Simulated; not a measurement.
The praseodymium ion Pr+, 58 electrons, occupied as [Kr] 4d10 4f3 5s2 5p5.5 6s1 5f0.5 (fractional occupations, a model configuration). Calculated with a radial shooting solver on a logarithmic mesh with Libxc functionals: Dirac Kohn-Sham, Wu-Cohen GGA, spin-unpolarised, spherical densities, point nucleus; open shells fill j = l - 1/2 first.

Normalised radial functions P(r) = r R(r) (large component), r in bohr:

| r | 5s1/2 | 4f5/2 | 6s1/2 |
|---|---|---|---|
| 0.001003 | 0.0356 | 0.0000 | 0.0134 |
| 0.001187 | 0.0410 | 0.0000 | 0.0154 |
| 0.001404 | 0.0470 | 0.0000 | 0.0177 |
| 0.001648 | 0.0535 | 0.0000 | 0.0202 |
| 0.001949 | 0.0610 | 0.0000 | 0.0230 |
| 0.002306 | 0.0693 | 0.0000 | 0.0261 |
| 0.002728 | 0.0784 | 0.0000 | 0.0296 |
| 0.003227 | 0.0883 | 0.0000 | 0.0333 |
| 0.003817 | 0.0987 | 0.0000 | 0.0372 |
| 0.004515 | 0.1094 | 0.0000 | 0.0413 |
| 0.005299 | 0.1197 | 0.0000 | 0.0451 |
| 0.006268 | 0.1299 | 0.0000 | 0.0490 |
| 0.007415 | 0.1389 | 0.0000 | 0.0524 |
| 0.008771 | 0.1458 | 0.0000 | 0.0550 |
| 0.01038 | 0.1493 | 0.0000 | 0.0563 |
| 0.01227 | 0.1479 | 0.0000 | 0.0558 |
| 0.01452 | 0.1400 | 0.0001 | 0.0528 |
| 0.01704 | 0.1249 | 0.0001 | 0.0471 |
| 0.02016 | 0.0994 | 0.0002 | 0.0375 |
| 0.02384 | 0.0630 | 0.0004 | 0.0237 |
| 0.0282 | 0.0156 | 0.0007 | 0.0058 |
| 0.03336 | -0.0414 | 0.0013 | -0.0156 |
| 0.03947 | -0.1038 | 0.0024 | -0.0392 |
| 0.04669 | -0.1647 | 0.0042 | -0.0621 |
| 0.05479 | -0.2121 | 0.0071 | -0.0800 |
| 0.06481 | -0.2387 | 0.0122 | -0.0899 |
| 0.07667 | -0.2288 | 0.0206 | -0.0861 |
| 0.09069 | -0.1729 | 0.0338 | -0.0649 |
| 0.1073 | -0.0698 | 0.0544 | -0.0259 |
| 0.1269 | 0.0682 | 0.0853 | 0.0262 |
| 0.1501 | 0.2125 | 0.1298 | 0.0805 |
| 0.1762 | 0.3173 | 0.1879 | 0.1197 |
| 0.2084 | 0.3495 | 0.2678 | 0.1311 |
| 0.2465 | 0.2706 | 0.3674 | 0.1002 |
| 0.2916 | 0.0816 | 0.4836 | 0.0278 |
| 0.345 | -0.1718 | 0.6090 | -0.0682 |
| 0.4081 | -0.4043 | 0.7319 | -0.1543 |
| 0.4827 | -0.5192 | 0.8378 | -0.1929 |
| 0.5665 | -0.4562 | 0.9083 | -0.1614 |
| 0.6701 | -0.2044 | 0.9398 | -0.0569 |
| 0.7927 | 0.1714 | 0.9251 | 0.0904 |
| 0.9377 | 0.5586 | 0.8692 | 0.2289 |
| 1.109 | 0.8462 | 0.7826 | 0.3054 |
| 1.312 | 0.9669 | 0.6770 | 0.2845 |
| 1.552 | 0.9143 | 0.5627 | 0.1606 |
| 1.822 | 0.7471 | 0.4539 | -0.0289 |
| 2.155 | 0.5210 | 0.3466 | -0.2544 |
| 2.549 | 0.3108 | 0.2517 | -0.4504 |
| 3.015 | 0.1570 | 0.1731 | -0.5718 |
| 3.567 | 0.0663 | 0.1123 | -0.5994 |
| 4.22 | 0.0229 | 0.0679 | -0.5371 |
| 4.991 | 0.0062 | 0.0372 | -0.4100 |
| 5.858 | 0.0014 | 0.0188 | -0.2725 |
| 6.929 | 0.0002 | 0.0079 | -0.1492 |
| 8.197 | 0.0000 | 0.0029 | -0.0698 |
| 9.696 | 0.0000 | 0.0009 | -0.0272 |
| 11.47 | 0.0000 | 0.0002 | -0.0084 |
| 13.57 | 0.0000 | 0.0000 | -0.0019 |
| 16.05 | 0.0000 | 0.0000 | -0.0003 |
| 18.84 | 0.0000 | 0.0000 | 0.0000 |
| 22.28 | 0.0000 | 0.0000 | 0.0000 |
| 26.36 | 0.0000 | 0.0000 | 0.0000 |
| 31.18 | 0.0000 | 0.0000 | 0.0000 |

5s1/2: eigenvalue -48.756 eV, 4 radial nodes at r = 0.0296, 0.117, 0.309, 0.737 bohr, <r> = 1.50 bohr, 90 % of the charge inside 2.16 bohr. 4f5/2: eigenvalue -11.146 eV, 0 radial nodes, <r> = 1.12 bohr, 90 % of the charge inside 1.98 bohr. 6s1/2: eigenvalue -9.884 eV, 5 radial nodes at r = 0.0296, 0.117, 0.307, 0.717, 1.78 bohr, <r> = 3.82 bohr, 90 % of the charge inside 5.48 bohr.

Cost: the run behind this took 0.38 s of wall time on one thread (processor not recorded).
